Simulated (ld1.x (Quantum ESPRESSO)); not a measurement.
# Dy (Z = 66): TM pseudisation with LDA (PZ), scalar-relativistic reference atom.

```
Element                 : Dy
Generator               : ld1.x (Quantum ESPRESSO) 7.5
Type                    : norm-conserving Troullier–Martins (Kleinman–Bylander form)
Functional              : LDA (PZ)
Relativity              : scalar-relativistic
Frozen core             : [Kr] 4d10
Valence charge          : 20
Reference configuration : 4f10 5s2 5p6 5d0 6s1.5 6p0.5
Partial waves           : 5p (bound): rc 1.65 bohr; 5d (bound, empty): rc 3.40 bohr; 4f (bound): rc 0.85 bohr; 5s (bound): rc 1.80 bohr
Local potential         : the s channel
Core correction         : none
```

Occupied shells without a wave of their own: 6p, 6s. They enter only through the test configuration that unscreens the potential.

All-electron outer shells of the reference configuration (LDA (PZ), scalar-relativistic, ld1.x):

| shell | level (eV) | outermost node (bohr) | outermost maximum (bohr) |
| --- | --- | --- | --- |
| 4p | -291.73 | 0.28 | 0.51 |
| 4d | -153.61 | 0.26 | 0.53 |
| 5s | -49.83 | 0.63 | 1.16 |
| 5p | -26.23 | 0.67 | 1.33 |
| 6s | -4.34 | 1.57 | 3.35 |
| 4f | -4.06 | – | 0.54 |
| 5d | -1.89 | 0.76 | 2.09 |
| 6p | -1.56 | 1.92 | 4.70 |

Problem. Does this generation succeed?

Solution. No. ld1.x (Quantum ESPRESSO) 7.5 stopped with "run_pseudo: Errors in PS-KS equation": the pseudo-atom solver did not find the valence states with the expected number of nodes, which is the usual sign of a ghost state. Before that it printed "Warning: n=3, l=1 expected 1 nodes, found 0".

Run time: the calculation behind this lasted 0.54 s of wall time on one thread (processor not recorded).
